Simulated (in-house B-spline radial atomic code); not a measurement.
No+: [Kr] 4d10 4f14 5s2 (5p1/2)1 (5p3/2)4 5d10 5f14 6s2 6p6 7s2 (with a hole in an inner shell)

Method: Dirac-Kohn-Sham relativistic LDA, spherical fractional occupations, Fermi nucleus of rms radius 5.89892 fm. Calculated with a radial B-spline atomic code at the basis-set limit.

Screening seen three ways: the hydrogenic charge with the same mean radius, Z_r = [3n² - l(l+1)]/(2<r>), the one with the same energy, Z_e = n√(-2ε), and Slater's rules. Values are occupation-weighted means over j. An effective charge above Z reflects the relativistic contraction of the inner shells.

| shell | electrons | ε (eV) | <r> (bohr) | Z_r | Z_e | Slater |
| --- | --- | --- | --- | --- | --- | --- |
| 1s | 2 | -148240 | 0.01169 | 128.32 | 104.38 | 101.70 |
| 2s | 2 | -28875 | 0.04811 | 124.73 | 92.14 | 97.85 |
| 2p | 6 | -23748 | 0.04603 | 108.63 | 83.56 | 97.85 |
| 3s | 2 | -7539 | 0.1259 | 107.23 | 70.62 | 90.75 |
| 3p | 6 | -6119.9 | 0.1312 | 95.27 | 63.63 | 90.75 |
| 3d | 10 | -4798.1 | 0.1218 | 86.20 | 56.34 | 80.85 |
| 4s | 2 | -2042.8 | 0.2711 | 88.54 | 49.01 | 74.25 |
| 4p | 6 | -1572.3 | 0.2937 | 78.31 | 43.00 | 74.25 |
| 4d | 10 | -1084.4 | 0.3062 | 68.58 | 35.71 | 62.85 |
| 4f | 14 | -637.74 | 0.295 | 61.01 | 27.39 | 51.45 |
| 5s | 2 | -485.45 | 0.5462 | 68.66 | 29.87 | 44.70 |
| 5p | 5 | -314.78 | 0.6258 | 58.33 | 24.05 | 44.70 |
| 5d | 10 | -162.56 | 0.7127 | 48.41 | 17.28 | 31.85 |
| 6s | 2 | -76.17 | 1.197 | 45.12 | 14.20 | 13.20 |
| 6p | 6 | -39.524 | 1.509 | 35.12 | 10.23 | 13.20 |
| 5f | 14 | -20.552 | 0.9993 | 31.52 | 6.15 | 20.45 |
| 7s | 2 | -11.561 | 3.203 | 22.94 | 6.45 | 3.85 |

The least bound orbital is 7s1/2 at -11.56 eV, and it is also the most diffuse (<r> = 3.203 bohr). The part-filled 5p shell lies below the filled 7s shell in orbital energy.

For the 1s electron the small component carries 16.1 % of the norm, the zero-frequency Breit interaction raises the level by 730.2 eV, self-energy by 535.2 eV, and vacuum polarisation lowers it by 157.2 eV.

Cost: the run behind this took 1.4 s of wall time on one thread (processor not recorded).
